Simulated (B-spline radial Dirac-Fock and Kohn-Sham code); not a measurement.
## Neutral uranium: differential elastic cross section for positrons at 27.6 keV

Calculated with a radial B-spline solver, using relativistic (Dirac) partial waves in the static field of the Dirac-Fock atom, without polarisation or absorption potentials.

Input file task.json (cfg lists n, l and occupation; rrms is the nuclear radius in fm):

```json
{"items": [{
  "Z": 92,
  "q": 0,
  "cfg": [[1, 0, 2], [2, 0, 2], [2, 1, 6], [3, 0, 2], [3, 1, 6], [3, 2, 10], [4, 0, 2], [4, 1, 6], [4, 2, 10], [4, 3, 14], [5, 0, 2], [5, 1, 6], [5, 2, 10], [5, 3, 3], [6, 0, 2], [6, 1, 6], [6, 2, 1], [7, 0, 2]],
  "A": 238,
  "rrms": 5.8571,
  "do": "elastic",
  "energies": [[27600.0, 1]],
  "theta": [5, 10, 15, 20, 25, 30, 35, 40, 45, 50, 55, 60, 65, 70, 75, 80, 85, 90, 95, 100, 105, 110, 115, 120, 125, 130, 135, 140, 145, 150, 155, 160, 165, 170, 175]
}]}
```

Command: `python xray2_run.py task.json out`

```
θ (°)  dσ/dΩ (Å²/sr)
    5           3.15
   10          0.381
   15          0.106
   20         0.0424
   25         0.0210
   30         0.0116
   35        0.00691
   40        0.00439
   45        0.00294
   50        0.00206
   55        0.00150
   60        0.00112
   65       0.000864
   70       0.000680
   75       0.000547
   80       0.000448
   85       0.000372
   90       0.000314
   95       0.000269
  100       0.000233
  105       0.000204
  110       0.000181
  115       0.000162
  120       0.000147
  125       0.000134
  130       0.000123
  135       0.000115
  140       0.000107
  145       0.000101
  150       9.66e-05
  155       9.28e-05
  160       8.97e-05
  165       8.74e-05
  170       8.58e-05
  175       8.49e-05
```

The total elastic cross section is 0.678 Å², the first transport cross section 0.00764 Å² and the second, weighted with (3/2) sin²θ, 0.0173 Å². The mean deflection is ⟨1 − cos θ⟩ = 0.0113, and 0.15 % of the collisions scatter beyond 90°.

Phase shifts modulo π (rad) for κ = −1 to −5: -1.483, -0.473, 0.186, 0.648, 0.993.
